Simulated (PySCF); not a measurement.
Compound: C6H10S (charge -1 and doublet state).
SMILES with atom numbers: `[CH2:1]=[CH:2][C@H:3]([CH3:4])[C:5]([CH3:6])[S-:7]` (hydrogens: H8, H9 on C1; H10 on C2; H11 on C3; H12, H13, H14 on C4; H15, H16, H17 on C6)

Cartesian coordinates in Å at the GFN2-xTB level; atoms count from 1:
```
atom  x, y, z in Å
C1    -1.025    1.885   -0.417
C2    -1.035    0.684    0.182
C3    -0.306   -0.517   -0.316
C4    -1.091   -1.811   -0.131
C5     0.944   -0.452    0.519
C6     2.000    0.505    0.062
S7     1.044   -1.150    2.057
H8    -0.613    2.019   -1.406
H9    -1.408    2.773    0.063
H10   -1.456    0.582    1.174
H11   -0.044   -0.385   -1.378
H12   -0.538   -2.653   -0.548
H13   -2.065   -1.747   -0.619
H14   -1.231   -1.992    0.932
H15    1.602    1.526   -0.033
H16    2.394    0.223   -0.924
H17    2.824    0.522    0.774
```

The hyperfine couplings belong to this conformer and change with its torsions.

Method: UKS B3LYP, pcH-1 on C H S, non-relativistic, mean-field spin-orbit, GIAO (PySCF). Whether the extra electron is bound in the gas phase wasn't checked; a finite basis holds it in any case. A GFN2-xTB geometry isn't a minimum of the functional, and hyperfine couplings can be far from their values at a DFT geometry, by a factor of two or more for some ions and for spin on atoms past the first row. The SCF solution wasn't tested for stability.

Computed for the main isotopes (class means, splittings of 0.05 mT or more): g = 2.0086; H15/H16/H17 1H +32.5 MHz (1.16 mT); H11 1H +23.3 MHz (0.83 mT); H8 1H -5.2 MHz (0.19 mT); H9 1H -5.1 MHz (0.18 mT); H10 1H -4.0 MHz (0.14 mT); 64 first-order lines, 4.81 mT wide. Two of these splittings differ by less than 0.03 mT, so with lines wider than that fewer lines would be seen.

Q: What changes when 1H at H9 is replaced by 2H?

A: At a fixed geometry a is proportional to g_N: 0.85744/5.58569 = 0.1535, so a goes from -5.1 to -0.8 MHz (0.028 mT). The spin goes from 1/2 to 1, so the 1:1 doublet becomes a 1:1:1 triplet. The spectrum then has 96 first-order lines over 4.68 mT, counting the new splitting although it is under 0.05 mT.

Q: Give position and intensity of the satellites from 13C at C5.

A: a = +72.5 MHz, or 2.58 mT in magnitude, and I = 1/2, so to first order each main line has two satellites, at ±1.29 mT. The isotope's abundance is about 1.07 %, shared among 2 lines, so each has 0.54 % of the main line's intensity.

Q: Give position and intensity of the satellites from 13C at C2.

A: a = +30.6 MHz, or 1.09 mT in magnitude, and I = 1/2, so to first order each main line has two satellites, at ±0.54 mT. The isotope's abundance is about 1.07 %, shared among 2 lines, so each has 0.54 % of the main line's intensity.

Class means assume fast exchange of nuclei equivalent by connectivity; if that motion is slow, each nucleus keeps its own coupling. The three 1H nuclei of mean +32.5 MHz run from 1.6 to 53.3 MHz in the frozen geometry.

The run took 74 s (with the writing of density and orbital grids) on one thread of an Arm Neoverse V2, on a shared host, and the process peaked at 1.1 GiB of memory.
